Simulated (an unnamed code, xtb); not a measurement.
**Isomers of C2H10NPSi in order of energy**

4 gas-phase structures of C2H10NPSi, from a drawn sample of its isomers (lower ones may exist). Each was relaxed with GFN2-xTB; where two conformers were screened, the lower at r2SCAN-D4/def2-SVP is listed:

A. `CN[Si@H](C)P`, a singlet
B. `C[Si](C)(N)P`, a singlet
C. `CC[Si@H](N)P`, a singlet
D. `CN(C)[SiH2]P`, a singlet

Problem. Estimate their order in r2SCAN-D4/def2-SVP energy at these geometries, lowest first.

Solution. Calculated order at r2SCAN-D4/def2-SVP: B (0.0), C (51.4), A (73.0), D (136.0) kJ/mol.

Energies above the lowest of each column, in kJ/mol; the last columns are at PBE-D3(BJ)/def2-SVP geometries and were run for some of them only (a dash: not run or not comparable):

```json
{"structure": "B", "GFN2-xTB": "54.1", "HF/STO-3G": "0.0", "r2SCAN-D4/def2-SVP": "0.0", "PBE-D3(BJ)/def2-SVP": "0.0", "CCSD(T)/def2-SVP + ΔMP2/def2-TZVPP": "0.0"}
{"structure": "C", "GFN2-xTB": "32.1", "HF/STO-3G": "53.6", "r2SCAN-D4/def2-SVP": "51.4", "PBE-D3(BJ)/def2-SVP": "43.9", "CCSD(T)/def2-SVP + ΔMP2/def2-TZVPP": "51.8"}
{"structure": "A", "GFN2-xTB": "26.7", "HF/STO-3G": "54.7", "r2SCAN-D4/def2-SVP": "73.0", "PBE-D3(BJ)/def2-SVP": "66.5", "CCSD(T)/def2-SVP + ΔMP2/def2-TZVPP": "81.2"}
{"structure": "D", "GFN2-xTB": "0.0", "HF/STO-3G": "107.0", "r2SCAN-D4/def2-SVP": "136.0", "PBE-D3(BJ)/def2-SVP": "–", "CCSD(T)/def2-SVP + ΔMP2/def2-TZVPP": "–"}
```

CCSD(T)/def2-SVP + ΔMP2/def2-TZVPP puts B lowest of those it was run on; GFN2-xTB picks D. Flexible structures stand in one conformer each, not always the lowest. Frequencies (GFN2-xTB) were run for A, B, C alone. The ΔMP2 step shifts differences by up to 16.7 kJ/mol, which makes them less sure. ΔMP2 is the change of the MP2 energy from the smaller to the larger basis.

Over these structures GFN2-xTB departs from r2SCAN-D4/def2-SVP by 54.3 kJ/mol on average once a common shift is removed. The r2SCAN-D4/def2-SVP energy: about 2.6 s on a shared host (unnamed code, xtb 6.7.1).

Hardware for the timed run behind this: 2 threads of Intel Xeon at 2.7 GHz. The machine was shared with other jobs. The unnamed code was a development build.
